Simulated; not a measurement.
Reactions of CH₉AlBNSi (`BC[SiH2][NH][AlH2]`).

Calculated with an electronic-structure code (gas phase, PBE0-D4/def2-TZVP geometries, no zero-point term in ΔE). CCSD(T)/CBS adds triple-zeta CCSD(T) − MP2 to the extrapolated MP2 energy (def2 sets, frozen cores). This one scheme is used for every species. Functionals use def2-TZVPP. For Br, Ga outer-core shells are correlated without core-valence functions, which leaves a few kJ/mol of doubt a bond. Scalar relativity is left out up to krypton. Each species was taken in one conformer, which may not be the lowest. Close contacts that the SMILES don't draw, and that count in the energies: F···B 1.87 Å in `B[SiH2]C(B)F`.

| reaction | CCSD(T)/CBS(def2) (kJ/mol) |
| --- | --- |
| `BC[SiH2][NH][AlH2]` + `O[SiH2]S` → `BC[SiH2]S` + `O[SiH2][NH][AlH2]` | -5 |
| `BC[SiH2][NH][AlH2]` + `OCO` → `BCOCO` + `[AlH2][NH][SiH3]` | 108 |
| `BC[SiH2][NH][AlH2]` + H₂S → `BCS` + `[AlH2][NH][SiH3]` | ? |
| `BC[SiH2][NH][AlH2]` + `[SiH3][GaH][SH]` → `B[S][GaH][SiH3]` + `C[SiH2][NH][AlH2]` | -65 |
| `BC[SiH2][NH][AlH2]` + `NCBCl` → `NC[SiH2][NH][AlH2]` + `BCBCl` | ? |
| `BC[SiH2][NH][AlH2]` + `B[SiH2]CF` → `B[SiH2]C(B)F` + `C[SiH2][NH][AlH2]` | -3 |
| `BC[SiH2][NH][AlH2]` + `OC[SiH2]Br` → `BOC[SiH2]Br` + `C[SiH2][NH][AlH2]` | -129 |
| `BC[SiH2][NH][AlH2]` + `[CH3][AlH][Cl]` → `BC[SiH2]Cl` + `[CH3][AlH][NH][AlH2]` | ? |
| `BC[SiH2][NH][AlH2]` + NH₃ → `BN` + `C[SiH2][NH][AlH2]` | -124 |
| `BC[SiH2][NH][AlH2]` + H₂ → `C[SiH2][NH][AlH2]` + BH₃ | 6 |

(1) Fill in the missing values. (An estimate is asked.)

Largest T1 diagnostic: 0.014, for `B[S][GaH][SiH3]`.

## Answers

(1) Computed: `BC[SiH2][NH][AlH2]` + H₂S → `BCS` + `[AlH2][NH][SiH3]`: +79.7 kJ/mol; `BC[SiH2][NH][AlH2]` + `NCBCl` → `NC[SiH2][NH][AlH2]` + `BCBCl`: +13.2 kJ/mol; `BC[SiH2][NH][AlH2]` + `[CH3][AlH][Cl]` → `BC[SiH2]Cl` + `[CH3][AlH][NH][AlH2]`: +32.4 kJ/mol.

Wall times of runs on species here (2 to 14 atoms): PBE0-D4/def2-TZVPP single point (26 runs), 0.05 to 6 s each on 2 to 4 threads; PBE0-D4/def2-TZVP vibrational analysis (19 runs), 0.15 s to 3.6 min each on 2 to 4 threads, plus one NVIDIA H100 GPU for one of the runs. They ran on various AMD EPYC, Arm Neoverse and Intel Xeon processors (where recorded). Some hosts and some GPUs were shared with other jobs. The program was a development build.
